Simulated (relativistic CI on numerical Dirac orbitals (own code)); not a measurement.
## Electric-dipole transitions in Cn47+

Calculated at this level of theory: Dirac-Coulomb-Breit CI, orbitals from a KLI potential per configuration, a model potential for QED, unscaled Slater integrals (own radial code, finite nucleus).

Configurations in the expansion (outside the closed core [Kr] 4d10): 4f14 5s2 5p3, 4f14 5s2 5p2 5d, 4f14 5s 5p4, 4f14 5s2 5p 5d2, 4f14 5p5, 4f14 5s2 5p2 5f, 4f14 5s 5p3 5d, 4f14 5s2 5p2 5g, 4f14 5s2 5p 5f2, 4f14 5s 5p3 5f, 4f14 5p3 5d2, 4f12 5s2 5p5, 4f14 5s2 5p 5d 5f, 4f14 5s 5p3 5g, 4f14 5s2 5p2 6s, 4f13 5s2 5p4. Levels of other configurations are missing.

```
λ vac (nm)                         Lower                           Upper   A (s⁻¹)  E lower (eV)  E upper (eV)
    2.7252  4f14 5s2 5p2 5f 2F°_5/2 [10]  4f14 5s2 5p 5d 5f 2F_5/2 [176]  8.82e+12       428.616       883.566
    2.7314  4f14 5s2 5p2 5f 2F°_5/2 [10]  4f14 5s2 5p 5d 5f 2D_3/2 [175]  9.91e+12       428.616       882.542
    2.7341    4f14 5s2 5p2 5d 2D_3/2 [2]    4f14 5s2 5p 5d2 2D°_3/2 [46]  1.54e+13       170.310       623.778
    2.7373   4f14 5s2 5p2 5d 2G_7/2 [14]   4f14 5s2 5p 5d2 2G°_7/2 [181]  6.91e+12       436.765       889.715
    2.7396  4f14 5s2 5p2 5f 2F°_7/2 [15]  4f14 5s2 5p 5d 5f 2D_5/2 [187]  1.07e+13       443.560       896.119
    2.7463      4f14 5s2 5p3 2P°_3/2 [1]     4f14 5s2 5p2 5d 2P_1/2 [18]  9.18e+12         0.000       451.465
    2.7475    4f14 5s2 5p2 5d 2D_5/2 [3]    4f14 5s2 5p 5d2 2P°_3/2 [60]  1.04e+13       221.963       673.218
    2.7531      4f14 5s2 5p3 2P°_3/2 [1]     4f14 5s2 5p2 5d 2D_3/2 [17]  1.13e+13         0.000       450.350
    2.7599      4f14 5s2 5p3 2P°_3/2 [1]     4f14 5s2 5p2 5d 2D_5/2 [16]  8.82e+12         0.000       449.235
    2.7611      4f14 5s2 5p3 4S°_3/2 [4]     4f14 5s2 5p2 5d 2D_3/2 [77]  6.08e+12       262.244       711.276
    2.7640      4f14 5s2 5p3 2P°_1/2 [6]     4f14 5s2 5p2 5d 2D_3/2 [83]  6.63e+12       273.142       721.716
    2.7667  4f14 5s2 5p2 5f 2F°_7/2 [15]  4f14 5s2 5p 5d 5f 2G_9/2 [186]  9.40e+12       443.560       891.692
    2.7686        4f14 5s 5p4 2P_3/2 [9]    4f14 5s 5p3 5d 2F°_5/2 [142]  6.73e+12       392.440       840.258
    2.7687  4f14 5s2 5p2 5f 2F°_7/2 [15]  4f14 5s2 5p 5d 5f 2F_7/2 [184]  1.03e+13       443.560       891.373
    2.7690    4f14 5s2 5p2 5d 2D_5/2 [3]    4f14 5s2 5p 5d2 2F°_7/2 [59]  9.65e+12       221.963       669.724
    2.7703    4f14 5s2 5p2 5d 2D_5/2 [3]    4f14 5s2 5p 5d2 4D°_5/2 [58]  1.03e+13       221.963       669.504
    2.7737        4f14 5s 5p4 4P_5/2 [7]    4f14 5s 5p3 5d 4P°_3/2 [130]  7.27e+12       376.701       823.702
    2.7761      4f14 5s2 5p3 2D°_5/2 [5]     4f14 5s2 5p2 5d 2F_7/2 [80]  6.40e+12       266.701       713.313
    2.7804  4f14 5s2 5p2 5f 2F°_5/2 [10]  4f14 5s2 5p 5d 5f 4H_7/2 [164]  7.22e+12       428.616       874.531
    2.7807        4f14 5s 5p4 4P_5/2 [7]    4f14 5s 5p3 5d 4D°_7/2 [128]  5.75e+12       376.701       822.575
    2.7815      4f14 5s2 5p3 2D°_5/2 [5]     4f14 5s2 5p2 5d 4D_5/2 [78]  3.98e+12       266.701       712.440
    2.7860        4f14 5s 5p4 4P_5/2 [7]    4f14 5s 5p3 5d 4P°_5/2 [126]  7.37e+12       376.701       821.728
    2.8147   4f14 5s2 5p2 5d 2D_5/2 [16]   4f14 5s2 5p 5d2 2G°_7/2 [181]  7.37e+12       449.235       889.715
    2.8523    4f14 5s2 5p2 5d 2D_3/2 [2]    4f14 5s2 5p 5d2 4G°_5/2 [40]  3.14e+12       170.310       604.993
    3.1370      4f14 5s2 5p3 2D°_5/2 [5]         4f14 5s 5p4 2D_3/2 [57]  5.31e+12       266.701       661.928
    3.1422    4f14 5s2 5p2 5d 2D_5/2 [3]     4f14 5s 5p3 5d 2D°_5/2 [44]  2.61e+12       221.963       616.544
    3.1593      4f14 5s2 5p3 2P°_3/2 [1]          4f14 5s 5p4 2P_3/2 [9]  4.42e+12         0.000       392.440
    3.1659    4f14 5s2 5p2 5d 2D_3/2 [2]     4f14 5s 5p3 5d 2F°_5/2 [34]  4.99e+12       170.310       561.932
    3.1662   4f14 5s2 5p2 5d 2G_7/2 [14]    4f14 5s 5p3 5d 2G°_7/2 [134]  4.49e+12       436.765       828.349
    3.1735   4f14 5s2 5p2 5d 2G_9/2 [20]    4f14 5s 5p3 5d 2G°_9/2 [161]  4.05e+12       480.944       871.630
    3.2207    4f14 5s2 5p2 5d 2D_5/2 [3]     4f14 5s 5p3 5d 4D°_7/2 [41]  2.86e+12       221.963       606.926
    3.2223      4f14 5s2 5p3 2D°_5/2 [5]         4f14 5s 5p4 2D_5/2 [50]  3.02e+12       266.701       651.472
    4.7340   4f14 5s2 5p2 5d 2G_7/2 [14]    4f14 5s2 5p2 5f 2H°_9/2 [66]  2.19e+12       436.765       698.665
    4.7793   4f14 5s2 5p2 5d 4F_5/2 [11]    4f14 5s2 5p2 5f 2G°_7/2 [61]  1.56e+12       431.999       691.417
    4.7999    4f14 5s2 5p2 5d 2D_3/2 [2]    4f14 5s2 5p2 5f 2F°_5/2 [10]  1.36e+12       170.310       428.616
    4.9032   4f14 5s2 5p2 5d 2D_5/2 [16]    4f14 5s2 5p2 5f 2F°_7/2 [69]  1.85e+12       449.235       702.100
    5.3398      4f14 5s2 5p3 4S°_3/2 [4]     4f14 5s2 5p2 5d 4P_5/2 [23]  1.82e+12       262.244       494.435
    5.3854        4f14 5s 5p4 4P_5/2 [7]     4f14 5s 5p3 5d 4D°_7/2 [41]  9.60e+11       376.701       606.926
    5.4261      4f14 5s2 5p3 2D°_5/2 [5]     4f14 5s2 5p2 5d 2F_7/2 [24]  1.70e+12       266.701       495.196
    5.4275   4f14 5s2 5p2 5d 4P_5/2 [23]    4f14 5s2 5p2 5f 2F°_7/2 [86]  2.68e+12       494.435       722.871
    5.4388   4f14 5s2 5p2 5d 2G_9/2 [20]   4f14 5s2 5p2 5f 2H°_11/2 [75]  1.11e+12       480.944       708.905
    5.4618   4f14 5s2 5p2 5d 2F_7/2 [24]    4f14 5s2 5p2 5f 2G°_9/2 [85]  2.45e+12       495.196       722.198
    5.5324        4f14 5s 5p4 2P_3/2 [9]     4f14 5s 5p3 5d 2D°_5/2 [44]  1.66e+12       392.440       616.544
    5.5858      4f14 5s2 5p3 2P°_3/2 [1]      4f14 5s2 5p2 5d 2D_5/2 [3]  9.13e+11         0.000       221.963
    5.5950    4f14 5s2 5p2 5d 2D_5/2 [3]    4f14 5s2 5p2 5f 2F°_7/2 [15]  9.61e+11       221.963       443.560
```

Terms are leading LS components. Brackets give the number of a level in order of energy, since labels repeat. The list gives strong lines, with weight on those to low levels, without lines whose two gauges differ by over a factor of 2.5, among the lowest 200 of 809 levels, so that lines to higher ones, which can be the strongest, are missing. Levels whose partners in the same complex of configurations lie outside the list can be far off, and so can their lines. Rates are taken at the computed energies, electric ones in the length gauge.

At this charge energies of transitions that change n are usually good to better than 1 %, and those within a shell (Δn = 0) to a few per cent.

LS names give the leading component of a level, which can be under half, so a name can repeat, a term be missing and a line seem to break the LS rules.

The calculation behind this took 0.93 s on one thread (processor not recorded).
